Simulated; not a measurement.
Task: These are the eigenvalues of the occupied orbitals of an atom or ion with whole-number occupations (hartree). Calculated with a radial shooting solver on a logarithmic mesh with Libxc functionals: Dirac Kohn-Sham, BLYP, spin-unpolarised, spherical densities, finite nucleus; Fermi nuclear charge, rms radius of each element as measured or else 0.836 A^(1/3) + 0.57 fm.

orbital  eigenvalue
1s1/2     -3419.553
2s1/2     -616.8837
2p1/2     -593.3158
2p3/2     -503.0314
3s1/2     -149.8984
3p1/2     -139.1600
3p3/2     -118.8770
3d3/2     -101.2126
3d5/2     -96.92860
4s1/2     -35.05652
4p1/2     -30.35237
4p3/2     -25.31919
4d3/2     -17.65034
4d5/2     -16.71116
4f5/2      -6.73607
5s1/2      -6.56647
4f7/2      -6.51636
5p1/2      -4.90719
5p3/2      -3.90756
5d3/2      -1.56728
5d5/2      -1.44067
6s1/2      -0.88923
6p1/2      -0.53171
6p3/2      -0.43127

Which element is it, and in what charge state? The configuration may be excited. Open shells, if any, fill j = l - 1/2 first.

Result: Z = 84, polonium, charge +1: Po+ in [Hg] 6p3. The list shows which subshells hold electrons but not how many an open one holds; the 1s level, -3419.6 hartree, gives Z - s = 82.7 by -(Z - s)^2/2, which with screening and relativity narrows Z to a few neighbours, and the depths of the outer levels then fix element, charge and occupations together.

Run time: the calculation behind this took 0.14 s (wall time) on one thread (processor not recorded).
